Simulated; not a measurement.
Reaction (formal exchange of groups at the Si–H bond): `[AlH2][O][SiH2]Br` + `OC/N=C\F` → `O[SiH](Br)[O][AlH2]` + `C/N=C\F`

Program: an electronic-structure code. Geometries: PBE0-D4/def2-TZVP. ΔE: electronic, gas phase. CCSD(T)/CBS is the MP2 limit (def2-TZVPP, def2-QZVPP) plus CCSD(T) − MP2 in def2-TZVPP, frozen cores. Double bonds are as drawn, so ΔE can hold a change between cis and trans. DFT in def2-TZVPP. B3LYP here is the variant with VWN-RPA as its local correlation; programs differ in this. For Br outer-core shells are correlated without core-valence functions, which leaves a few kJ/mol of doubt a bond. Scalar relativity is left out up to krypton. Each species was taken in one conformer, which may not be the lowest.

```
             level  ΔE (kJ/mol)  difference from CCSD(T)/CBS
            PBE-D4       -178.1                         12.0
         r2SCAN-D4       -188.9                          1.2
          B3LYP-D4       -186.3                          3.8
           ωB97X-V       -181.7                          8.4
            B2PLYP       -188.3                          1.8
            r2SCAN       -188.5                          1.6
              PBE0       -180.1                         10.0
             B3LYP       -183.3                          6.8
     HF/def2-TZVPP       -185.1                          5.0
    MP2/def2-TZVPP       -194.4                         -4.3
SCS-MP2/def2-TZVPP       -189.3                          0.8
   CCSD/def2-TZVPP       -186.9                          3.2
     HF/def2-QZVPP       -186.0                          4.1
    MP2/def2-QZVPP       -196.8                         -6.7
     MP2/CBS(def2)       -197.9                         -7.8
    CCSD/CBS(def2)       -190.4                         -0.3
       CCSD(T)/CBS       -190.1                            0
```

Largest T1 diagnostic among the species: 0.013.

From PBE to PBE0 (25 % exact exchange), in def2-TZVPP and without D4, ΔE moves by −3.7 kJ/mol.

CCSD(T)/CBS has its own doubt, a few kJ/mol and more with outer-core shells, so smaller differences from it don't rank the levels.

Wall times of runs on species here (8 to 9 atoms): PBE-D4/def2-TZVPP single point (4 runs), 1.9 to 3.1 s each on 2 to 4 threads; B3LYP-D4/def2-TZVPP single point (4 runs), 3 to 6 s each on 2 to 4 threads; r2SCAN-D4/def2-TZVPP single point (4 runs), 3 to 6.5 s each on 2 to 4 threads; MP2/def2-QZVPP single point (4 runs), 14 to 25 s each on 2 to 4 threads; PBE0-D4/def2-TZVP relaxation (4 runs), 15 to 88 s each on 2 to 4 threads; PBE0-D4/def2-TZVP vibrational analysis (2 runs), 81 s to 2.4 min each on 2 threads. They ran on Arm Neoverse V1 or Intel Xeon 6975P-C. The hosts were shared, so the times are rough. The program was a development build.
